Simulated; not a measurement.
The numbers below are computed, except where a source is named.
Trend from Sc+ to Lr+: ionisation energy by Delta-SCF between NIST ground configurations, and size. Code: a radial shooting solver on a logarithmic mesh with Libxc functionals. Model: scalar-relativistic Kohn-Sham, PBE, spin-polarised, spherical densities, point nucleus; open shells are filled with parallel spins first (spin-orbit coupling, left out, can overturn this in heavy ions).

\begin{tabular}{lrrrrrrrr}
species & configuration & configuration of the ion & IE (eV) & NIST (eV) & kind & outermost & <r> outermost (bohr) & r at 0.001 e/bohr^3 (bohr) \\ \hline
Sc+ & [Ar] 3d1 4s1 & [Ar] 3d1 & 13.151 & 12.800 & exp. & 4s & 3.32 & 4.25 \\
Lu+ & [Xe] 4f14 6s2 & [Xe] 4f14 6s1 & 14.047 & 14.13 & semi-emp. & 6s & 3.26 & 4.63 \\
Lr+ & [Rn] 5f14 7s2 & [Rn] 5f14 7s1 & 14.609 & 14.54 & theory & 7s & 3.17 & 4.55 \\
\end{tabular}

Reference values: NIST Atomic Spectra Database (exp. = measured, semi-emp. = semi-empirical, theory = theoretical value adopted there). Open shells are spherical and high-spin; term and fine-structure splittings are not resolved. Spin-orbit splitting is averaged out at the scalar-relativistic level.

Run times: 6 timed runs behind this took 0.14 to 0.44 s of wall time each (median 0.34 s), on one thread (processor not recorded).
